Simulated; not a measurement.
CH6BFOSi can be A, `OBC(F)[SiH3]`, or B, `FCOB[SiH3]`.

Program: an electronic-structure code. Geometries: PBE0-D4/def2-TZVP. ΔE: electronic, gas phase. CCSD(T)/CBS adds triple-zeta CCSD(T) − MP2 to the extrapolated MP2 energy (def2 sets, frozen cores). Functionals use def2-TZVPP. B3LYP here is the variant with VWN-RPA as its local correlation; programs differ in this. One conformer a species, not always the lowest.

Task: Which isomer does CCSD(T)/CBS put lower? Give the gap. (An estimate is asked.)

Result: the program gave: A, by 67.9 kJ/mol.

Task: Give E(B) − E(A) in kJ/mol with PBE0-D4, B2PLYP, PBE-D4, B3LYP-D4, r2SCAN-D4, CCSD(T)/def2-TZVPP, CCSD/def2-TZVPP. (Best estimate.)

Result: the program gave: PBE0-D4 63.7, B2PLYP 67.0, PBE-D4 62.6, B3LYP-D4 65.9, r2SCAN-D4 66.1, CCSD(T)/def2-TZVPP 63.0, CCSD/def2-TZVPP 63.6. None reverses the order clearly.

Largest T1 diagnostic: 0.014.

In def2-TZVPP, CCSD(T) changes the Hartree–Fock value by +3.8 kJ/mol (the triples alone add −0.6 kJ/mol) and MP2 changes it by +12.3 kJ/mol.

Wall-clock times of runs on species here (11 atoms): PBE-D4/def2-TZVPP single point (2 runs), 1.9 to 2.1 s each; PBE0-D4/def2-TZVP vibrational analysis, 2.7 min. They ran on 4 threads of Arm Neoverse V2 or virtual AMD Turin. The hosts were shared, and the program was a development build.
